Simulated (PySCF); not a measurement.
Isomers of C8H12P2, mass 170.041 u with the commonest isotopes. Method used: PBE0/pcSseg-1 in PySCF (dipole) on a GFN2-xTB geometry, gas phase. One conformer each, none proved a minimum here; rigid rotors.

Question: Order these by rotational constant C, smallest first.
A. `c1c(cpcp1)C(C)(C)C`
B. `[CH3:1][c:2]1[p:3][cH:4][cH:5][c:6]([CH:7]([CH3:8])[CH3:9])[p:10]1` with C5–C6–C7–C8 -61°
C. `[CH3:1][c:2]1[cH:3][cH:4][c:5]([PH:6][CH2:7][PH2:8])[cH:9][cH:10]1` with C4–C5–P6–C7 -82°, C5–P6–C7–P8 -170°, P6–C7–P8–H 48° and -44°
D. `[CH3:1][P:2]([CH3:3])[c:4]1[cH:5][cH:6][cH:7][cH:8][c:9]1[PH2:10]` with C1–P2–C4–C5 12°, C8–C9–P10–H -6° and -99°
E. `[CH3:1][c:2]1[cH:3][cH:4][p:5][c:6]([CH:7]([CH3:8])[CH3:9])[p:10]1` with P5–C6–C7–C8 -67°

Answer: C (372.6 MHz), B (537.4 MHz), A (549.6 MHz), E (571.3 MHz), D (609.7 MHz).

Question: Order these by out-of-plane moment Σ m c² = (Ia + Ib − Ic)/2, largest first.
A. `CC(C)(C)c1ccpcp1`
B. `[CH3:1][c:2]1[cH:3][p:4][cH:5][p:6][c:7]1[CH:8]([CH3:9])[CH3:10]` with P6–C7–C8–C9 -80°
C. `[CH3:1][c:2]1[cH:3][cH:4][c:5]([PH:6][CH2:7][PH2:8])[cH:9][cH:10]1` with C4–C5–P6–C7 -82°, C5–P6–C7–P8 -170°, P6–C7–P8–H 48° and -44°
D. `[CH3:1][c:2]1[p:3][cH:4][cH:5][c:6]([CH:7]([CH3:8])[CH3:9])[p:10]1` with C5–C6–C7–C8 -61°
E. `[CH3:1][c:2]1[cH:3][cH:4][p:5][c:6]([CH:7]([CH3:8])[CH3:9])[p:10]1` with P5–C6–C7–C8 -67°

Answer: C (67.80 u·Å²), D (55.77 u·Å²), A (55.46 u·Å²), E (54.79 u·Å²), B (49.28 u·Å²).

Question: Order these by rotational constant B, largest first.
A. `[CH3:1][P:2]([CH3:3])[c:4]1[cH:5][cH:6][cH:7][cH:8][c:9]1[PH2:10]` with C1–P2–C4–C5 12°, C8–C9–P10–H -6° and -99°
B. `p1cpcc(c1)C(C)(C)C`
C. `CC(C)(C)C1=PC=PC=C1`
D. `[CH3:1][c:2]1[cH:3][cH:4][p:5][c:6]([CH:7]([CH3:8])[CH3:9])[p:10]1` with P5–C6–C7–C8 -67°
E. `[CH3:1][c:2]1[cH:3][p:4][cH:5][p:6][c:7]1[CH:8]([CH3:9])[CH3:10]` with P6–C7–C8–C9 -80°
F. `[CH3:1][c:2]1[p:3][cH:4][cH:5][c:6]([CH:7]([CH3:8])[CH3:9])[p:10]1` with C5–C6–C7–C8 -61°
G. `[CH3:1][c:2]1[cH:3][cH:4][c:5]([PH:6][CH2:7][PH2:8])[cH:9][cH:10]1` with C4–C5–P6–C7 -82°, C5–P6–C7–P8 -170°, P6–C7–P8–H 48° and -44°

Answer: A (906.9 MHz), E (778.9 MHz), D (722.8 MHz), B (696.1 MHz), C (675.7 MHz), F (652.4 MHz), G (380.9 MHz).

```tsv
SMILES	point group	Ia (u·Å²)	Ib (u·Å²)	Ic (u·Å²)	κ	μa (D)	μb (D)	μc (D)
Cc1ccpc(C(C)C)p1	near Cs	294.95	699.18	884.56	-0.73	1.18	0.13	0.06
CC(C)(C)c1ccpcp1	near Cs	260.91	747.98	897.97	-0.84	1.80	1.16	0.02
CP(C)c1ccccc1P	C1	381.76	557.24	828.93	-0.17	0.51	1.50	0.26
Cc1cpcpc1C(C)C	C1	321.82	648.87	872.14	-0.60	1.79	1.71	0.12
CC(C)(C)c1cpcpc1	Cs	304.89	726.01	919.58	-0.74	2.27	0.00	0.00
Cc1ccc(PCP)cc1	C1	165.21	1326.63	1356.25	-0.99	2.06	0.26	0.55
Cc1pccc(C(C)C)p1	–	277.42	774.61	940.48	-0.82	1.37	0.39	0.08
```

Timing: 7 timed runs behind this (PBE0/pcSseg-1 NMR shielding; inputs of 22 atoms) took 59 s to 4.5 min of wall time each (median 2.4 min), on one thread of various Arm Neoverse processors (where recorded). Some hosts were shared with other jobs.
